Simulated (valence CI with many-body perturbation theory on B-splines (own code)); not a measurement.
Forbidden lines of Ra39+

Level of theory: relativistic CI+MBPT: three valence electrons over a frozen Dirac-Fock core [Kr] 4d10, a basis of 8 s, 8 p, 9 d, 9 f, 6 g, 3 h, 2 i functions for each j, with the one-electron correlation potential Σ1 (screened to all orders), the two-electron term Σ2, the three-electron term Σ3, Breit, model QED; selected single and double excitations, second order for the rest, scaled by the run's own slope (own B-spline code, finite nucleus).

The last digits are not significant, and no measured levels were compared; by estimate large intervals hold to a few tenths of a per cent, small ones and those within an open d or f shell to about a per cent. Core correlation moves these levels by up to 7300 cm⁻¹, and in measured spectra 5 to 20 % of such shifts remained as error; rates that hang on mixing are uncertain with them. Only levels of the ground parity were solved; by the run's estimate the other parity begins above the list, which can be wrong where configurations are misplaced.

Lines 51 to 100 of 120 in falling wavelength, among levels below 450600 cm⁻¹, chosen from the decays that carry over 1 % of a level's rate. Wavelengths and rates use the calculated energies. S is in atomic units (e²a₀⁴ for E2 and M2, e²a₀⁶ for E3), for M1 in squared Bohr magnetons. Weak lines are less certain than strong ones. Lines between different terms over intervals too small for the method are left out, as are lines whose strength nearly cancels. Where a level lies close to another of its J and parity, the split of strength between their lines is uncertain.

Levels are named by their leading jj configuration (3d3/2^4 stands for four electrons in 3d with j = 3/2), which in mixed levels can hold well under half, so a name can repeat and another be missing. Letters in brackets count levels of one name in rising energy.

```csv
λ vac (nm),Upper,Lower,Type,A (s⁻¹),S (a.u.)
118.1,(4f7/2^3) J=9/2,(4f5/2 4f7/2^2) J=7/2 [a],M1,7.36e+03,4.50e+00
117.2,(4f5/2^2 4f7/2) J=5/2 [b],(4f5/2^3) J=5/2,M1,4.69e+03,1.68e+00
116.7,(4f5/2 4f7/2^2) J=7/2 [a],(4f5/2^2 4f7/2) J=5/2 [a],M1,1.27e+04,5.99e+00
115.1,(4f5/2 4f7/2^2) J=5/2 [a],(4f5/2^2 4f7/2) J=7/2 [b],M1,1.47e+03,5.00e-01
113.0,(4f5/2 4f7/2^2) J=13/2 [b],(4f5/2^2 4f7/2) J=11/2 [b],M1,2.58e+03,1.93e+00
111.3,(4f7/2^3) J=9/2,(4f5/2 4f7/2^2) J=9/2 [a],M1,4.35e+03,2.22e+00
109.6,(4f5/2 4f7/2^2) J=15/2,(4f5/2^2 4f7/2) J=13/2,M1,6.87e+03,5.37e+00
109.6,(4f5/2^2 4f7/2) J=11/2 [b],(4f5/2^2 4f7/2) J=11/2 [a],M1,5.23e+02,3.06e-01
106.6,(4f5/2 4f7/2^2) J=9/2 [b],(4f5/2^2 4f7/2) J=7/2 [b],M1,1.07e+04,4.81e+00
106.5,(4f5/2 4f7/2^2) J=3/2 [b],(4f5/2^2 4f7/2) J=5/2 [b],M1,2.70e+03,4.84e-01
105.4,(4f5/2 4f7/2^2) J=3/2 [a],(4f5/2^2 4f7/2) J=3/2 [a],M1,1.51e+04,2.62e+00
105.1,(4f5/2 4f7/2^2) J=3/2 [b],(4f5/2^2 4f7/2) J=3/2 [b],M1,6.19e+03,1.07e+00
104.3,(4f5/2 4f7/2^2) J=11/2 [a],(4f5/2^2 4f7/2) J=13/2,M1,1.31e+03,6.62e-01
103.9,(4f5/2 4f7/2^2) J=3/2 [b],(4f5/2^2 4f7/2) J=1/2,M1,1.05e+04,1.75e+00
103.6,(4f5/2 4f7/2^2) J=3/2 [a],(4f5/2^2 4f7/2) J=5/2 [a],M1,2.39e+03,3.94e-01
103.2,(4f5/2 4f7/2^2) J=7/2 [b],(4f5/2^2 4f7/2) J=7/2 [b],M1,8.60e+02,2.80e-01
101.6,(4f5/2 4f7/2^2) J=9/2 [a],(4f5/2^2 4f7/2) J=9/2 [a],M1,1.25e+04,4.86e+00
99.30,(4f5/2^2 4f7/2) J=9/2 [b],(4f5/2^2 4f7/2) J=11/2 [a],M1,2.46e+02,8.92e-02
99.09,(4f5/2 4f7/2^2) J=7/2 [c],(4f5/2 4f7/2^2) J=7/2 [a],M1,5.63e+02,1.62e-01
96.59,(4f5/2 4f7/2^2) J=7/2 [a],(4f5/2^2 4f7/2) J=9/2 [a],M1,2.57e+02,6.87e-02
95.53,(4f5/2 4f7/2^2) J=13/2 [a],(4f5/2^2 4f7/2) J=11/2 [a],M1,2.16e+04,9.78e+00
94.45,(4f5/2^2 4f7/2) J=9/2 [a],(4f5/2^3) J=9/2,M1,1.01e+04,3.16e+00
94.32,(4f5/2 4f7/2^2) J=5/2 [b],(4f5/2^2 4f7/2) J=5/2 [b],M1,1.19e+04,2.23e+00
93.24,(4f5/2 4f7/2^2) J=5/2 [b],(4f5/2^2 4f7/2) J=3/2 [b],M1,5.91e+03,1.07e+00
93.08,(4f5/2 4f7/2^2) J=11/2 [a],(4f5/2^2 4f7/2) J=9/2 [a],M1,7.28e+03,2.61e+00
92.84,(4f5/2 4f7/2^2) J=5/2 [a],(4f5/2^2 4f7/2) J=7/2 [a],M1,4.61e+03,8.20e-01
91.73,(4f5/2 4f7/2^2) J=5/2 [a],(4f5/2^2 4f7/2) J=3/2 [a],M1,4.07e+03,6.99e-01
90.55,(4f7/2^3) J=15/2,(4f5/2 4f7/2^2) J=13/2 [a],M1,1.82e+04,8.01e+00
90.36,(4f5/2 4f7/2^2) J=5/2 [a],(4f5/2^2 4f7/2) J=5/2 [a],M1,1.64e+03,2.69e-01
89.24,(4f5/2 4f7/2^2) J=13/2 [b],(4f5/2^2 4f7/2) J=15/2,M1,1.38e+03,5.07e-01
87.50,(4f5/2^2 4f7/2) J=1/2,(4f5/2^3) J=3/2,M1,7.55e+03,3.75e-01
87.34,(4f5/2 4f7/2^2) J=7/2 [d],(4f5/2 4f7/2^2) J=9/2 [a],M1,5.08e+02,1.00e-01
87.24,(4f5/2 4f7/2^2) J=9/2 [b],(4f5/2^2 4f7/2) J=7/2 [a],M1,4.51e+02,1.11e-01
86.68,(4f5/2^2 4f7/2) J=3/2 [b],(4f5/2^3) J=3/2,M1,3.29e+02,3.18e-02
85.77,(4f5/2^2 4f7/2) J=5/2 [b],(4f5/2^3) J=3/2,M1,4.52e+03,6.35e-01
85.18,(4f7/2^3) J=9/2,(4f5/2^2 4f7/2) J=9/2 [b],M1,3.23e+03,7.41e-01
84.91,(4f5/2 4f7/2^2) J=7/2 [b],(4f5/2^2 4f7/2) J=7/2 [a],M1,1.82e+02,3.31e-02
84.44,(4f5/2 4f7/2^2) J=17/2,(4f5/2^2 4f7/2) J=15/2,M1,5.89e+03,2.37e+00
81.14,(4f5/2 4f7/2^2) J=1/2,(4f5/2^2 4f7/2) J=3/2 [a],M1,1.28e+03,5.07e-02
78.94,(4f5/2^2 4f7/2) J=7/2 [a],(4f5/2^3) J=9/2,M1,2.17e+03,3.16e-01
78.84,(4f7/2^3) J=9/2,(4f5/2^2 4f7/2) J=11/2 [b],M1,2.94e+03,5.33e-01
78.51,(4f5/2 4f7/2^2) J=5/2 [b],(4f5/2^2 4f7/2) J=7/2 [b],M1,6.44e+03,6.93e-01
77.95,(4f5/2 4f7/2^2) J=9/2 [a],(4f5/2^2 4f7/2) J=11/2 [a],M1,2.77e+03,4.86e-01
77.46,(4f5/2 4f7/2^2) J=11/2 [b],(4f5/2^2 4f7/2) J=13/2,M1,9.93e+02,2.05e-01
74.82,(4f5/2 4f7/2^2) J=7/2 [c],(4f5/2^2 4f7/2) J=9/2 [b],M1,1.48e+02,1.84e-02
72.82,(4f5/2 4f7/2^2) J=11/2 [a],(4f5/2^2 4f7/2) J=11/2 [a],M1,2.73e+03,4.69e-01
72.29,(4f5/2 4f7/2^2) J=13/2 [b],(4f5/2^2 4f7/2) J=13/2,M1,2.63e+03,5.16e-01
71.91,(4f5/2 4f7/2^2) J=3/2 [b],(4f5/2^2 4f7/2) J=5/2 [a],M1,4.38e+03,2.42e-01
71.12,(4f5/2 4f7/2^2) J=11/2 [b],(4f5/2^2 4f7/2) J=9/2 [a],M1,7.74e+02,1.24e-01
70.68,(4f5/2 4f7/2^2) J=7/2 [c],(4f5/2^2 4f7/2) J=5/2 [b],M1,6.26e+03,6.55e-01
```

Cost: the calculation behind this took 2.2 min of wall time on one thread of Intel Xeon at 2.3 GHz. The host was shared with other jobs, which can slow a run.
